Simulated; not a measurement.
Yb4+, configuration [Xe] 4f12. Calculated with a radial shooting solver on a logarithmic mesh with Libxc functionals: scalar-relativistic Kohn-Sham, BP86, spin-polarised, spherical densities, finite nucleus; open shells are filled with parallel spins first (spin-orbit coupling, left out, can overturn this in heavy ions); Fermi nuclear charge, rms radius 5.3108 fm.

Radial electron density D(r) = 4 pi r^2 rho(r):

```
   r/bohr * D(r) (the largest magnitude, 127, reaches the edge; | marks zero)
 0.001088 |  *
 0.001247 |   *
 0.001429 |    *
  0.00165 |     *
  0.00189 |      *
 0.002165 |       *
 0.002481 |         *
 0.002865 |           *
 0.003283 |              *
 0.003761 |                *
 0.004309 |                   *
 0.004976 |                       *
 0.005701 |                          *
 0.006531 |                             *
 0.007483 |                                *
 0.008642 |                                   *
 0.009901 |                                      *
  0.01134 |                                       *
    0.013 |                                        *
  0.01501 |                                        *
   0.0172 |                                       *
   0.0197 |                                     *
  0.02257 |                                    *
  0.02607 |                                   *
  0.02986 |                                    *
  0.03421 |                                       *
   0.0392 |                                           *
  0.04527 |                                                *
  0.05186 |                                                    *
  0.05942 |                                                      *
  0.06808 |                                                     *
  0.07862 |                                                 *
  0.09007 |                                            *
   0.1032 |                                         *
   0.1182 |                                         *
   0.1365 |                                             *
   0.1564 |                                                *
   0.1792 |                                                *
   0.2053 |                                           *
   0.2371 |                                  *
   0.2717 |                          *
   0.3113 |                       *
   0.3566 |                        *
   0.4118 |                          *
   0.4718 |                           *
   0.5406 |                        *
   0.6193 |                   *
   0.7153 |             *
   0.8195 |         *
   0.9388 |       *
    1.076 |     *
    1.242 |    *
    1.423 |   *
     1.63 | *
    1.868 |*
    2.157 |*
    2.472 *
    2.832 *
    3.244 *
    3.747 *
    4.293 *
```

D(r) has 4 maxima, at r = 0.0134, 0.0604, 0.168, 0.453 bohr, and minima at 0.0257, 0.110, 0.321 bohr, inside which lie 1.91, 11.11, 29.63 electrons.

The run behind this took 0.28 s (wall time) on one thread (processor not recorded).
